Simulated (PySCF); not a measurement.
## First hyperpolarisability: SMILES FB(F)c1cnccn1, C₄H₃BF₂N₂

Molfile (atoms numbered from 1):
```
C4H3BF2N2
     RDKit          3D

 12 12  0  0  0  0  0  0  0  0999 V2000
    2.7065    1.6026   -0.6245 F   0  0  0  0  0  0  0  0  0  0  0  0
    2.2079    0.4326   -0.3090 B   0  0  0  0  0  0  0  0  0  0  0  0
    3.1013   -0.5283   -0.1756 F   0  0  0  0  0  0  0  0  0  0  0  0
    0.6797    0.1533   -0.0996 C   0  0  0  0  0  0  0  0  0  0  0  0
    0.2077   -1.1243    0.2348 C   0  0  0  0  0  0  0  0  0  0  0  0
   -1.0765   -1.3851    0.4139 N   0  0  0  0  0  0  0  0  0  0  0  0
   -1.9222   -0.3790    0.2646 C   0  0  0  0  0  0  0  0  0  0  0  0
   -1.4747    0.8978   -0.0663 C   0  0  0  0  0  0  0  0  0  0  0  0
   -0.1952    1.1589   -0.2453 N   0  0  0  0  0  0  0  0  0  0  0  0
    0.8896   -1.9541    0.3595 H   0  0  0  0  0  0  0  0  0  0  0  0
   -2.9695   -0.6047    0.4131 H   0  0  0  0  0  0  0  0  0  0  0  0
   -2.1535    1.7297   -0.1915 H   0  0  0  0  0  0  0  0  0  0  0  0
  1  2  1  0
  2  3  1  0
  2  4  1  0
  4  5  2  0
  5  6  1  0
  6  7  2  0
  7  8  1  0
  8  9  2  0
  9  4  1  0
  5 10  1  0
  7 11  1  0
  8 12  1  0
M  END
```

Method used: PySCF 2.14.0, quadratic response PBE0/def2-SVPD first hyperpolarisability, Taylor convention, gas phase. Geometry: GFN2-xTB.

**Question.** What is the first hyperpolarisability, and how does it disperse?

**Answer.** In au, Taylor convention; the vector part is βᵢ = ⅓ Σⱼ (βᵢⱼⱼ + βⱼᵢⱼ + βⱼⱼᵢ); β∥ is 3/5 of the vector part along the dipole, the dipole points from − to +:
| process | λ (nm) | β vector norm | β∥ | β HRS | depolarisation ratio |
| --- | --- | --- | --- | --- | --- |
| static β(0;0,0) | ∞ | 83.6 | 45.6 | 52.0 | 2.37 |
| second harmonic β(−2ω;ω,ω) | 1907 | 93.6 | 51.5 | 56.3 | 2.46 |
| Pockels β(−ω;ω,0) | 1907 | 86.8 | 47.5 | – | – |
| second harmonic β(−2ω;ω,ω) | 1064 | 121.3 | 67.8 | 68.2 | 2.70 |
| Pockels β(−ω;ω,0) | 1064 | 94.4 | 52.0 | – | – |

**Question.** Which lowest excitations, dipole and polarisabilities go with it?

**Answer.** S1 3.47 eV (f = 0.003); S2 4.20 eV (f = 0.001); S3 5.24 eV (f = 0.000); dipole 2.17 D; isotropic α 69.8 au static, 70.1 au at 1907 nm, 70.7 au at 1064 nm, 70.9 au at 953.5 nm, 73.5 au at 532 nm.

Timing: the PySCF run behind this (12 atoms in its input) needed 28 s of wall time on one thread of Arm Neoverse V1, with a peak memory of 0.81 GiB. The host was shared with other jobs.
